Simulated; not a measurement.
Born–Oppenheimer molecular dynamics of H11NOSi2 (15 atoms, charge 0, multiplicity 1). It starts from a rough guess of a transition structure, not a stationary point.

The calculation used UKS PBE0/STO-3G.

```
ensemble                      : NVE (velocity Verlet)
time step                     : 0.5 fs
steps asked                   : 150
starting velocities drawn for : 600 K
seed                          : 364958
```

Frames 1 fs apart, positions in Å, forces in eV/Å.

Velocities at 0 fs (Å/ps):

```
Si -0.37 3.72 4.22
H 20.01 -11.83 -25.43
H 2.75 22.23 24.66
H 19.22 -12.77 -31.17
Si 2.34 2.13 -2.57
H -35.78 2.10 17.36
O -0.59 -6.00 -3.13
H 11.58 -8.67 6.96
N 2.88 1.78 2.92
H -20.31 -57.87 -44.00
H 28.71 -13.29 11.31
H -31.03 -28.55 -3.61
H -21.30 18.68 -1.05
H -24.82 -5.61 2.15
H -34.37 3.28 5.90
```

```xyz
15
Properties=species:S:1:pos:R:3:forces:R:3 time_fs=0 energy_less_start_eV=0.000 T=600
Si -0.253 -0.140 -1.329 -3.22 1.35 2.43
H 0.398 -1.161 0.105 -0.28 0.09 0.65
H -1.064 0.689 -2.290 0.55 -0.36 0.60
H -0.722 -1.453 -1.806 0.86 0.25 -0.18
Si 1.704 1.064 -1.165 0.73 -0.21 -0.52
H -1.193 -0.021 1.254 0.68 -0.98 0.28
O -1.549 0.504 0.143 6.10 0.13 0.37
H 0.153 -1.202 1.057 -0.43 0.55 -0.11
N -0.537 -0.786 2.133 -0.76 1.59 -5.21
H 2.075 1.447 0.204 -0.39 -0.29 -0.48
H 2.817 0.263 -1.691 -0.40 0.31 0.27
H 1.707 2.302 -1.956 -0.21 -0.52 0.30
H -2.427 0.189 -0.061 -3.23 -1.54 -1.04
H 0.009 -0.243 2.783 0.90 0.81 1.48
H -1.118 -1.452 2.620 -0.90 -1.19 1.16
15
Properties=species:S:1:pos:R:3:forces:R:3 time_fs=1 energy_less_start_eV=-0.069 T=639
Si -0.253 -0.136 -1.325 -3.00 0.83 2.26
H 0.416 -1.172 0.083 -0.46 0.15 1.01
H -1.059 0.709 -2.263 0.42 -0.35 0.45
H -0.699 -1.464 -1.838 0.89 0.67 -0.03
Si 1.707 1.066 -1.167 0.56 -1.62 -1.73
H -1.225 -0.023 1.273 1.09 -0.94 0.05
O -1.548 0.498 0.140 4.17 -0.51 0.26
H 0.163 -1.208 1.063 -0.46 0.60 -0.26
N -0.535 -0.784 2.134 -2.17 0.14 -4.86
H 2.053 1.389 0.159 0.00 0.28 0.98
H 2.844 0.252 -1.678 -0.79 0.59 0.32
H 1.675 2.271 -1.959 -0.08 0.09 0.03
H -2.462 0.201 -0.067 -1.46 -0.86 -0.72
H -0.011 -0.244 2.793 1.19 1.15 1.85
H -1.155 -1.453 2.631 0.12 -0.21 0.39
15
Properties=species:S:1:pos:R:3:forces:R:3 time_fs=2 energy_less_start_eV=-0.016 T=608
Si -0.255 -0.132 -1.319 -2.66 0.42 2.15
H 0.430 -1.182 0.071 -0.60 0.19 1.27
H -1.050 0.726 -2.231 0.23 -0.26 0.20
H -0.667 -1.469 -1.870 0.85 0.94 0.10
Si 1.709 1.068 -1.171 0.24 -2.86 -2.83
H -1.247 -0.035 1.292 1.36 -0.84 -0.08
O -1.544 0.492 0.137 1.60 -1.23 -0.06
H 0.168 -1.208 1.067 -0.38 0.55 -0.46
N -0.534 -0.782 2.132 -2.73 -0.35 -3.37
H 2.031 1.333 0.124 0.37 0.77 2.48
H 2.863 0.246 -1.663 -1.00 0.74 0.27
H 1.642 2.242 -1.961 0.01 0.72 -0.26
H -2.511 0.204 -0.079 0.97 -0.11 -0.24
H -0.020 -0.235 2.820 0.68 0.68 1.17
H -1.192 -1.456 2.645 1.07 0.64 -0.33
15
Properties=species:S:1:pos:R:3:forces:R:3 time_fs=3 energy_less_start_eV=0.099 T=542
Si -0.258 -0.127 -1.313 -2.26 0.20 2.09
H 0.439 -1.190 0.071 -0.67 0.19 1.42
H -1.038 0.741 -2.198 0.00 -0.12 -0.13
H -0.627 -1.464 -1.901 0.76 1.04 0.22
Si 1.712 1.068 -1.175 -0.06 -3.56 -3.16
H -1.256 -0.054 1.310 1.49 -0.67 -0.12
O -1.540 0.485 0.134 -0.13 -1.64 -0.29
H 0.169 -1.204 1.066 -0.22 0.41 -0.69
N -0.534 -0.780 2.127 -2.55 0.00 -1.44
H 2.013 1.284 0.112 0.54 1.03 3.23
H 2.872 0.247 -1.645 -0.99 0.75 0.13
H 1.609 2.219 -1.966 0.08 1.18 -0.47
H -2.551 0.207 -0.094 2.60 0.31 0.07
H -0.022 -0.220 2.858 -0.18 -0.16 -0.10
H -1.218 -1.454 2.657 1.58 1.04 -0.77
15
Properties=species:S:1:pos:R:3:forces:R:3 time_fs=4 energy_less_start_eV=0.049 T=573
Si -0.262 -0.123 -1.306 -1.89 0.22 2.09
H 0.441 -1.197 0.084 -0.66 0.16 1.44
H -1.027 0.754 -2.166 -0.22 0.05 -0.49
H -0.580 -1.450 -1.930 0.61 0.97 0.30
Si 1.715 1.067 -1.180 -0.29 -3.55 -2.33
H -1.250 -0.080 1.327 1.47 -0.44 -0.07
O -1.535 0.477 0.131 -0.75 -1.78 -0.41
H 0.169 -1.195 1.059 0.01 0.21 -0.93
N -0.537 -0.777 2.122 -2.05 0.59 0.18
H 1.999 1.245 0.130 0.42 1.04 2.73
H 2.872 0.255 -1.625 -0.77 0.60 -0.07
H 1.578 2.208 -1.975 0.14 1.32 -0.47
H -2.567 0.212 -0.109 3.20 0.41 0.19
H -0.027 -0.205 2.895 -0.84 -0.80 -1.25
H -1.230 -1.442 2.661 1.61 0.99 -0.90
15
Properties=species:S:1:pos:R:3:forces:R:3 time_fs=5 energy_less_start_eV=-0.220 T=731
Si -0.266 -0.118 -1.299 -1.64 0.55 2.07
H 0.437 -1.201 0.111 -0.54 0.08 1.27
H -1.017 0.768 -2.138 -0.36 0.17 -0.80
H -0.527 -1.427 -1.956 0.43 0.72 0.35
Si 1.717 1.066 -1.186 -0.58 -2.93 -0.72
H -1.231 -0.110 1.344 1.27 -0.15 0.00
O -1.531 0.468 0.128 -0.33 -1.68 -0.43
H 0.168 -1.184 1.043 0.23 -0.02 -1.09
N -0.541 -0.775 2.116 -1.37 1.11 1.18
H 1.990 1.216 0.174 0.14 0.94 1.31
H 2.865 0.269 -1.607 -0.35 0.32 -0.32
H 1.547 2.209 -1.988 0.24 1.10 -0.26
H -2.553 0.221 -0.121 2.84 0.27 0.09
H -0.039 -0.198 2.921 -1.14 -1.02 -1.94
H -1.227 -1.420 2.656 1.16 0.55 -0.71
15
Properties=species:S:1:pos:R:3:forces:R:3 time_fs=6 energy_less_start_eV=-0.519 T=906
Si -0.271 -0.114 -1.291 -1.54 1.18 1.98
H 0.427 -1.205 0.150 -0.25 -0.05 0.73
H -1.011 0.784 -2.118 -0.40 0.18 -1.00
H -0.469 -1.397 -1.979 0.24 0.34 0.36
Si 1.720 1.063 -1.193 -1.06 -1.97 0.93
H -1.199 -0.142 1.360 0.86 0.23 0.02
O -1.527 0.458 0.124 1.13 -1.39 -0.30
H 0.170 -1.173 1.016 0.38 -0.24 -0.93
N -0.546 -0.772 2.112 -0.50 1.41 1.58
H 1.982 1.196 0.230 -0.11 0.84 -0.28
H 2.854 0.286 -1.591 0.20 -0.05 -0.59
H 1.519 2.220 -2.004 0.36 0.62 0.09
H -2.512 0.233 -0.133 1.46 -0.09 -0.26
H -0.062 -0.201 2.928 -1.06 -0.81 -2.07
H -1.212 -1.394 2.646 0.29 -0.21 -0.25
15
Properties=species:S:1:pos:R:3:forces:R:3 time_fs=7 energy_less_start_eV=-0.582 T=942
Si -0.276 -0.109 -1.282 -1.57 2.03 1.74
H 0.416 -1.210 0.196 0.28 -0.23 -0.50
H -1.009 0.801 -2.108 -0.31 0.07 -1.04
H -0.410 -1.364 -1.999 0.05 -0.10 0.32
Si 1.722 1.059 -1.199 -1.65 -0.96 2.18
H -1.160 -0.171 1.377 0.22 0.72 -0.17
O -1.522 0.447 0.121 3.50 -0.93 0.05
H 0.175 -1.165 0.981 0.31 -0.39 -0.09
N -0.551 -0.767 2.108 0.39 1.26 1.53
H 1.973 1.184 0.284 -0.25 0.75 -1.52
H 2.846 0.302 -1.581 0.73 -0.41 -0.80
H 1.494 2.237 -2.019 0.49 0.06 0.46
H -2.458 0.243 -0.148 -0.83 -0.59 -0.89
H -0.095 -0.211 2.915 -0.60 -0.19 -1.58
H -1.195 -1.369 2.632 -0.76 -1.10 0.32
15
Properties=species:S:1:pos:R:3:forces:R:3 time_fs=8 energy_less_start_eV=-0.331 T=797
Si -0.282 -0.103 -1.272 -1.59 2.85 1.35
H 0.407 -1.217 0.236 1.06 -0.49 -2.54
H -1.010 0.819 -2.107 -0.15 -0.15 -0.93
H -0.350 -1.332 -2.015 -0.11 -0.49 0.28
Si 1.723 1.055 -1.204 -2.12 -0.17 2.91
H -1.118 -0.193 1.392 -0.63 1.29 -0.69
O -1.516 0.435 0.117 5.56 -0.53 0.44
H 0.183 -1.160 0.946 -0.10 -0.41 1.65
N -0.556 -0.762 2.106 0.85 0.26 1.27
H 1.962 1.179 0.323 -0.28 0.69 -2.29
H 2.844 0.315 -1.579 1.05 -0.63 -0.92
H 1.474 2.255 -2.030 0.62 -0.42 0.76
H -2.412 0.248 -0.171 -2.91 -0.97 -1.52
H -0.133 -0.223 2.888 0.23 0.82 -0.40
H -1.186 -1.355 2.622 -1.48 -1.66 0.63
15
Properties=species:S:1:pos:R:3:forces:R:3 time_fs=9 energy_less_start_eV=-0.151 T=693
Si -0.289 -0.096 -1.262 -1.44 3.35 0.80
H 0.408 -1.228 0.253 1.54 -0.69 -3.81
H -1.012 0.836 -2.115 0.02 -0.41 -0.69
H -0.291 -1.304 -2.029 -0.26 -0.72 0.26
Si 1.724 1.051 -1.208 -2.27 0.25 3.15
H -1.083 -0.203 1.400 -1.45 1.73 -1.34
O -1.506 0.423 0.114 5.36 -0.52 0.30
H 0.190 -1.159 0.926 -0.42 -0.34 2.86
N -0.561 -0.757 2.104 0.56 -1.52 0.96
H 1.948 1.181 0.341 -0.23 0.64 -2.61
H 2.853 0.321 -1.585 1.02 -0.62 -0.89
H 1.460 2.269 -2.033 0.71 -0.73 0.94
H -2.392 0.244 -0.208 -2.89 -0.88 -1.48
H -0.169 -0.227 2.858 1.16 1.93 1.16
H -1.189 -1.357 2.617 -1.41 -1.48 0.39
15
Properties=species:S:1:pos:R:3:forces:R:3 time_fs=10 energy_less_start_eV=-0.396 T=835
Si -0.296 -0.088 -1.252 -1.01 3.37 0.15
H 0.424 -1.246 0.234 1.08 -0.54 -2.45
H -1.014 0.848 -2.130 0.13 -0.64 -0.40
H -0.235 -1.284 -2.040 -0.39 -0.72 0.30
Si 1.724 1.047 -1.212 -2.07 0.27 2.96
H -1.061 -0.197 1.395 -1.87 1.68 -1.55
O -1.492 0.411 0.110 2.96 -0.80 -0.54
H 0.194 -1.162 0.932 -0.04 -0.46 1.69
N -0.565 -0.753 2.103 -0.11 -2.85 0.80
H 1.932 1.188 0.334 -0.11 0.60 -2.55
H 2.870 0.322 -1.600 0.63 -0.39 -0.72
H 1.453 2.276 -2.028 0.76 -0.83 0.97
H -2.399 0.232 -0.260 -0.84 -0.39 -0.55
H -0.194 -0.212 2.838 1.57 2.39 2.08
H -1.206 -1.372 2.616 -0.70 -0.69 -0.19
15
Properties=species:S:1:pos:R:3:forces:R:3 time_fs=11 energy_less_start_eV=-0.741 T=1038
Si -0.303 -0.079 -1.241 -0.30 2.95 -0.57
H 0.449 -1.269 0.193 0.23 -0.17 -0.20
H -1.015 0.855 -2.149 0.17 -0.79 -0.10
H -0.182 -1.270 -2.048 -0.54 -0.53 0.40
Si 1.723 1.044 -1.214 -1.64 -0.02 2.39
H -1.056 -0.175 1.376 -1.69 0.97 -1.00
O -1.477 0.399 0.106 0.37 -1.01 -1.53
H 0.197 -1.169 0.954 0.53 -0.64 -0.19
N -0.569 -0.751 2.103 -0.47 -2.51 0.97
H 1.915 1.202 0.303 0.05 0.59 -2.07
H 2.894 0.319 -1.621 0.05 -0.06 -0.45
H 1.453 2.275 -2.013 0.74 -0.73 0.86
H -2.413 0.216 -0.316 1.28 0.09 0.63
H -0.205 -0.176 2.837 1.12 1.62 1.53
H -1.230 -1.394 2.614 0.11 0.23 -0.66
```

Of the whole run (75 fs, mean temperature of the second half 1259 K): The conserved energy stayed within 0.86 meV per atom of its start (net change 0.18 meV per atom), so the integration is sound. The kinetic energy rose, since the run started high on the potential surface and went downhill. It ends in pieces (H2 + H3N + H6OSi2), so much of that is their flight and rotation, not heat. A run of 0.075 ps of so small a system gives no equilibrium averages. The orbitals were unrestricted but ended closed-shell. Limits of this set-up: minimal basis.

Time of the run: 16 min on 1 thread of Arm Neoverse N1 (shared host), peak memory 0.16 GiB.
